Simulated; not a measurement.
V VII, configuration [Ne] 3s2 3p5.

Method: scalar-relativistic Kohn-Sham, PBE, spin-polarised, spherical densities, finite nucleus; open shells are filled with parallel spins first; Fermi nuclear charge, rms radius 3.6002 fm; computed with a radial shooting solver on a logarithmic mesh with Libxc functionals.

Energy parts (hartree):
part                       energy
total                  -938.33177
kinetic                 947.31098
electron-nucleus      -2165.94090
Hartree                 322.27612
exchange-correlation    -41.97798

Orbitals (lengths in bohr, moments of r in powers of bohr; <r^-3> diverges for s and p1/2):
orbital  occ.  eigenvalue (hartree)      <r>   <1/r>  <r^-3>
1s up       1             -201.2145  0.06645   22.84       -
1s down     1             -201.1974  0.06644   22.84       -
2s up       1             -26.22676   0.3077   4.806       -
2s down     1             -26.21329   0.3077   4.806       -
2p up       3             -22.57831   0.2735   4.706   311.3
2p down     3             -22.55822   0.2735   4.706   311.1
3s up       1              -6.20630   0.8872   1.593       -
3s down     1              -6.13626   0.8891   1.590       -
3p up       3              -5.19145   0.9152   1.494   45.40
3p down     2              -5.12356   0.9180   1.490   45.20
3d up       0              -3.63546   0.9442   1.296   4.741
3d down     0              -3.57605   0.9483   1.293   4.738
4s up       0              -2.40559    1.990  0.6933       -
4s down     0              -2.38537    1.999  0.6900       -

The highest occupied level is 3p down at -139.42 eV. For comparison, the ionisation energy in NIST's Atomic Spectra Database is 150.7 eV (semi-empirical). In exact Kohn-Sham theory the highest level is minus the ionisation energy, but local and semilocal functionals leave it too shallow, through self-interaction and a potential that decays too fast; potentials with the right tail come closer. Summed over all electrons, <r^2> = 7.451 bohr^2, which gives a Langevin (diamagnetic) susceptibility term of -5.9 x 10^-6 cm^3/mol. The density falls to 0.001 e/bohr^3 at r = 2.24 bohr. The electron density at the nucleus is 9961 e/bohr^3 (large components only). Spin moment in Bohr magnetons: 1. The spin density at the nucleus is -0.0945 e/bohr^3 (1s -0.4856, 2s 0.1417, 3s 0.2494).

The run behind this took 0.14 s (wall time) on one thread (processor not recorded).
